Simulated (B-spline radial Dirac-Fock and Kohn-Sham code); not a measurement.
Model: ΔSCF Dirac-Fock with Breit, self-energy and vacuum polarisation, finite nucleus, configuration average. Program: a radial finite-basis atomic code. Free neutral atoms.

Question: Order these X-ray lines by photon energy, lowest first.
A. Sm Kβ3
B. Tm Kα2
C. Md Lγ6
D. Sn Kβ3
E. Pr Kβ1
F. Ta Kβ1

Answer: C (27277.4 eV), D (28439.5 eV), E (40745.0 eV), A (45288.0 eV), B (49769.5 eV), F (65212.2 eV).

Values without a named source are computed, but for edge energies of neutral atoms, which are taken from tables.
